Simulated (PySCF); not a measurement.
An unknown gives this computed stick spectrum. Theory: PySCF 2.14.0, density-fitted response routines, TDDFT CAM-B3LYP/def2-SVPD, vertical, gas phase, core orbitals frozen in the response. Geometries: GFN2-xTB, one conformer each.

```csv
state,ν̃ (cm⁻¹),f,"main configurations (H = HOMO, L = LUMO)"
S1,50500,0.0088,H→L (95%)
S2,56400,0.285,H→L+2 (95%)
S3,57240,0.014,"H→L+1 (76%), H→L+3 (10%)"
S4,58850,0.0003,H→L+4 (82%)
S5,60290,0.0011,"H→L+3 (69%), H→L+1 (14%)"
S6,64110,0.034,H→L+6 (84%)
S7,65000,0.016,H-1→L (76%)
S8,65940,0.041,H→L+5 (89%)
```

Triplets computed (Tamm–Dancoff): 4.45, 6.12, 6.99 eV.

Question: Which structure fits? All have the formula C3H8OSi.
A. `CCC(=O)[SiH3]`
B. `C=C(C)O[SiH3]`
C. `O[SiH]1CCC1`

Answer: B. Its S1 lies at 6.26 eV; the nearest of the others has S1 at 6.81 eV. S1 is HOMO→LUMO (95%). Löwdin shares by element: HOMO carbon 64% or more, oxygen 18% (atoms not listed hold the other 17%); LUMO silicon 30%, carbon 9% or more, oxygen 9%, hydrogen 9% or more (atoms not listed hold the other 43%). At the same level the other candidates give, for their lowest levels:
- `O[SiH]1CCC1`: 6.81 eV (f 0.008); 7.25 eV (f 0.032); 7.31 eV (f 0.013); 7.63 eV (f 0.039); 7.73 eV (f 0.049); T1 6.56 eV; HOMO -8.95, LUMO 0.90 eV
- `CCC(=O)[SiH3]`: 3.50 eV (f 0.001); 6.43 eV (f 0.001); 7.01 eV (f 0.085); 7.19 eV (f 0.090); 7.38 eV (f 0.036); T1 2.86 eV; HOMO -8.27, LUMO -0.03 eV

Shape of the structure used: `[CH2:1]=[C:2]([CH3:3])[O:4][SiH3:5]`: C1–C2–O4–Si5 1°.

Run times: 3 timed runs behind this (TDDFT CAM-B3LYP/def2-SVPD; inputs of 13 atoms) needed 27 to 63 s of wall time each, on one thread of Arm Neoverse V2 or Intel Xeon at 2.5 GHz. The hosts were shared with other jobs, which can slow a run.
